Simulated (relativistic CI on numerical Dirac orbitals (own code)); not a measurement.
Computed by Dirac-Coulomb-Breit CI, orbitals from a KLI potential per configuration, model QED (radiative potential, 1s self-energy scaled to tabulated hydrogen-like ionisation energies up to Z = 110 and extrapolated), unscaled Slater integrals (own radial code, finite nucleus).

The strongest absorption lines from the ground level of an ion, among the configurations computed and to levels below about 8800 eV (vacuum wavelength in Å, gf): 1.7868 (3.6), 2.2240 (0.78), 2.2252 (0.69), 2.2283 (0.57), 3.7745 (2), 3.7810 (0.51), 12.123 (1.2), 12.210 (0.75).

(1) Which ion is it?
A. Rg XCV
B. Rg XCIII
C. Rg XCI
D. Lr LXXXV

Results:

(1) B. Rg XCIII has 19 electrons and the ground level 3s2 3p6 3d 2D_3/2; the strongest line goes to 3s2 3p6 4f 2F°_5/2. The pattern of lines fixes the number of electrons, and along that sequence the line energies rise steadily with the charge (about as its square where n changes within one kind of shell, about linearly where n is kept but much faster in heavy ions where fine structure, which grows about as Z⁴, sets the gap, and irregularly where shells cross), which fixes Z. Configurations outside the model, such as inner-shell arrays, can give stronger lines. At this charge energies of transitions that change n are usually good to better than 1 %, and those within a shell (Δn = 0) to a few per cent.

LS names give the leading component of a level, which can be under half, so a name can repeat, a term be missing and a line seem to break the LS rules.

Timing: the run behind this took 0.87 s of wall time on one thread of Arm Neoverse N1. The host was shared, so the time is rough.
